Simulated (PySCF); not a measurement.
Predicted microwave data (PySCF 2.14.0, PBE0-D3(BJ)/def2-SVP geometry optimisation, gas phase) for one isomer of C7H7NO2:

| Item | Value |
| --- | --- |
| Rotational constants | A = 2644, B = 983.4, C = 720.0 MHz |
| Dipole components | \|μa\| = 0.55 D, \|μb\| = 0.84 D, \|μc\| = 0.00 D |
| Inertial defect | -3.17 u·Å² |
| κ | -0.73 |

Question: Which candidate fits, each taken in the one conformer that was computed?
A. `[CH3:1][O:2][C:3](=[O:4])[c:5]1[cH:6][cH:7][cH:8][cH:9][n:10]1` with C1–O2–C3–O4 0°, O2–C3–C5–C6 179°
B. `[CH3:1][O:2][C:3](=[O:4])[c:5]1[cH:6][cH:7][n:8][cH:9][cH:10]1` with C1–O2–C3–O4 0°, O2–C3–C5–C6 -1°
C. `[CH3:1][O:2][C:3](=[O:4])[c:5]1[cH:6][cH:7][cH:8][n:9][cH:10]1` with C1–O2–C3–O4 0°, O2–C3–C5–C6 -178°
D. `[CH3:1][C:2](=[O:3])[c:4]1[cH:5][cH:6][cH:7][n+:8]([O-:9])[cH:10]1` with C1–C2–C4–C5 180°
E. p-nitrotoluene, `c1(C)ccc(cc1)[N+](=O)[O-]`

Answer: D. It is CC(=O)c1ccc[n+]([O-])c1, an asymmetric top, point group Cs. The candidates at the same level (rigid rotor, commonest isotopes):

```json
{"SMILES": "COC(=O)c1cccnc1", "A (MHz)": "3579", "B (MHz)": "857.0", "C (MHz)": "694.5", "μa (D)": "0.47", "μb (D)": "0.22", "μc (D)": "0.06", "Δ (u·Å²)": "-3.29", "point group": "near Cs", "rotor": "asymmetric top"}
{"SMILES": "COC(=O)c1ccncc1", "A (MHz)": "3658", "B (MHz)": "841.9", "C (MHz)": "687.4", "μa (D)": "2.05", "μb (D)": "1.46", "μc (D)": "0.00", "Δ (u·Å²)": "-3.21", "point group": "near Cs", "rotor": "asymmetric top"}
{"SMILES": "Cc1ccc([N+](=O)[O-])cc1", "A (MHz)": "3917", "B (MHz)": "819.6", "C (MHz)": "680.7", "μa (D)": "5.10", "μb (D)": "0.02", "μc (D)": "0.05", "Δ (u·Å²)": "-3.21", "point group": "near Cs", "rotor": "near-prolate asymmetric top"}
{"SMILES": "COC(=O)c1ccccn1", "A (MHz)": "3631", "B (MHz)": "868.0", "C (MHz)": "703.7", "μa (D)": "1.60", "μb (D)": "0.19", "μc (D)": "0.05", "Δ (u·Å²)": "-3.25", "point group": "near Cs", "rotor": "asymmetric top"}
{"SMILES": "CC(=O)c1ccc[n+]([O-])c1", "A (MHz)": "2644", "B (MHz)": "983.4", "C (MHz)": "720.0", "μa (D)": "0.55", "μb (D)": "0.84", "μc (D)": "0.00", "Δ (u·Å²)": "-3.17", "point group": "Cs", "rotor": "asymmetric top"}
```

`COC(=O)c1cccnc1` has A 35 % too high; `Cc1ccc([N+](=O)[O-])cc1` has A 48 % too high; `COC(=O)c1ccncc1` has A 38 % too high; `COC(=O)c1ccccn1` has A 37 % too high. In the right answer the mirror of this Cs structure is the ab plane, so μc vanishes by symmetry (the 0.01 D computed is a residue). No structure here is proved a minimum.

Timing: 5 timed runs behind this (PBE0-D3(BJ)/def2-SVP geometry optimisation; inputs of 17 atoms) needed 80 s to 4.2 min of wall time each (median 2.5 min), on one thread of Arm Neoverse V1 or Arm Neoverse V2 (where recorded). Some hosts were shared with other jobs, which can slow a run.
